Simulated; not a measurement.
The numbers below are computed, except where a source is named.
Kinetic energies: the exact non-interacting value of the Kohn-Sham orbitals and orbital-free approximations, in hartree. Species: Br2+ [Ar] 3d10 4s2 4p3; Bk4+ [Rn] 5f7; K4+ [Ne] 3s2 3p3; Mn+ [Ar] 3d5 4s1; Si3+ [Ne] 3s1. Code: a radial shooting solver on a logarithmic mesh with Libxc functionals. Model: non-relativistic Kohn-Sham, r2SCAN, spin-polarised, spherical densities, point nucleus; meta-GGA in the generalised Kohn-Sham scheme. Every spin shell is full or empty, so the densities are truly spherical. Functionals are evaluated on that one density, not self-consistently.

exact: Br2+ 2571.49; Bk4+ 29096.6; K4+ 594.137; Mn+ 1149.83; Si3+ 286.874
Thomas-Fermi: Br2+ 2419.0; Bk4+ 27840; K4+ 552.45; Mn+ 1074.0; Si3+ 265.35
von Weizsacker: Br2+ 1205.4; Bk4+ 9658.7; K4+ 346.60; Mn+ 606.86; Si3+ 183.31
TF + vW: Br2+ 3624.3; Bk4+ 37499; K4+ 899.05; Mn+ 1680.9; Si3+ 448.65
TF + vW/9: Br2+ 2552.9; Bk4+ 28913; K4+ 590.96; Mn+ 1141.5; Si3+ 285.71
TF + vW/5: Br2+ 2660.0; Bk4+ 29772; K4+ 621.77; Mn+ 1195.4; Si3+ 302.01
LC94: Br2+ 2572.4; Bk4+ 29111; K4+ 595.15; Mn+ 1150.1; Si3+ 287.56
APBEK: Br2+ 2574.4; Bk4+ 29116; K4+ 595.85; Mn+ 1151.2; Si3+ 287.92
revAPBEK: Br2+ 2580.1; Bk4+ 29152; K4+ 597.83; Mn+ 1154.4; Si3+ 289.06
Perdew 92: Br2+ 2553.1; Bk4+ 28915; K4+ 591.04; Mn+ 1141.6; Si3+ 285.75
Thakkar: Br2+ 2559.4; Bk4+ 28861; K4+ 593.58; Mn+ 1145.8; Si3+ 287.09
LKT: Br2+ 3139.5; Bk4+ 33413; K4+ 767.33; Mn+ 1443.3; Si3+ 381.03
PG1: Br2+ 3020.7; Bk4+ 32456; K4+ 733.99; Mn+ 1384.0; Si3+ 363.72
DePristo-Kress: Br2+ 2569.6; Bk4+ 29044; K4+ 594.65; Mn+ 1149.3; Si3+ 287.31
Ernzerhof: Br2+ 2561.9; Bk4+ 28968; K4+ 594.46; Mn+ 1146.7; Si3+ 287.90

Cost: 5 timed runs behind this needed 0.13 to 0.35 s of wall time each (median 0.19 s), on one thread (processor not recorded).
